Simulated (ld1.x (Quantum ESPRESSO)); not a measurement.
Results of a calculation; reference values are marked as such.
Pseudopotentials across the periodic table

Generated with ld1.x 7.5 (TM, RRKJ, ultrasoft, PAW), atompaw 4.2 or ONCVPSP 4.0.1. The cutoff is in Ry: for ld1.x and atompaw files where the sum of valence levels is converged to 10 mRy in a Bessel basis, for ONCV files where the hardest occupied wave has 1 mHa per electron of residual kinetic energy. The error is the largest all-electron minus pseudo excitation energy over each file’s own test configurations (ionisations up to +4, promotions, holes and added fractions of an electron), all of which were solved. The labels leave out finer settings (local radius, basis sizes, second energies), which also bear on the numbers. Spin-polarised tests are not counted. The rows are a selection from randomly drawn settings: files with unsolved tests, undetermined cutoffs or missed reference levels are left out.

A true bound ghost makes a file unfit for plane-wave use even where its test errors are small: the radial tests pick states by their node count and pass the ghost by.

```tsv
element	potential	cutoff (Ry)	largest error (meV)	bound ghosts
Se	TM, PBE, scalar-relativistic, rc 1.35/1.40/1.10 (spd), local s, core correction yes, reference 4s1 4p5	50	-95	p
In	TM semilocal, PBE, scalar-relativistic, rc 1.70/2.40/1.40 (spd), local d, core correction yes, reference 4d10 5s2 5p1	90	-99	none
W	PAW, LDA (PZ), scalar-relativistic, rc 1.45/2.05/2.20 (spd), local smoothed, core correction yes, reference 5s2 5p6 5d3 6s0 6p0	25	-65	none
Po	TM, BLYP, scalar-relativistic, rc 1.55/1.60/1.25 (spd), local smoothed, core correction no, reference 5d10 6s2 6p1	100	+63	s, p
```

Question: Fill in the row for Sn: TM, PBE, scalar-relativistic, rc 2.15/2.30/1.15/2.45 (spdf), local s, core correction yes, reference 4d10 5s1 5p3.

Answer: cutoff 100 Ry, largest error -314 meV, bound ghosts: none.

Question: Fill in the row for S: TM, PBE, scalar-relativistic, rc 1.10/1.20 (sp), local s, core correction yes, reference 3s2 3p4.

Answer: cutoff 80 Ry, largest error +84 meV, bound ghosts: none.

Cost: 6 timed runs behind this took 1.4 to 3.2 s of wall time each (median 2.1 s), on one thread (processor not recorded).
